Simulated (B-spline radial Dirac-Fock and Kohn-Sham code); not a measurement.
# Pu: non-radiative channels of the M2 vacancy

System: the free plutonium atom, [Rn] 5f6 7s2.

Model: a relativistic independent-particle model: LDA orbitals of the hole state, radiative multipoles to third order, Auger rates from the Coulomb interaction with a continuum orbital, Dirac-Fock energies. Program: an atomic code on a B-spline grid. Kinetic energies are configuration averages from the vacuum level; the two-hole energies are estimated from single-hole states.

```
transition  kinetic energy (eV)  width (meV)  share (%)
   M2-M3N5                134.9          278        1.9
   M2-M4N2                141.9          839        5.6
   M2-M5N2                336.1          940        6.3
   M2-M4N3                407.9          541        3.6
   M2-M3N6                500.0          480        3.2
   M2-M3N7                513.7          386        2.6
   M2-M4N4                685.9          277        1.8
   M2-M4N5                733.0          457        3.0
   M2-M4N6               1101.6         2670       17.8
   M2-M4N7               1112.3         4220       28.1
   M2-M4O1               1201.2          204        1.4
   M2-M4O2               1272.7          168        1.1
   M2-N2N4               3280.0          158        1.1
   M2-N2N5               3322.5          245        1.6
   M2-N2N7               3700.5          166        1.1
   M2-N6N7               4655.1          174        1.2
```

Coster-Kronig rates are the weakest part of this model and often come out 1.5 to 2.5 times too large. The listed channels hold 81 % of the non-radiative rate. Summed by principal shells, of 15.0 eV in all: MMN 78.1 %, MNN 9.0 %, MMO 9.0 %, MNO 2.5 %, MMP 0.9 %, MNP 0.3 %.

Values without a named source are computed, but for edge energies of neutral atoms, which are taken from tables.
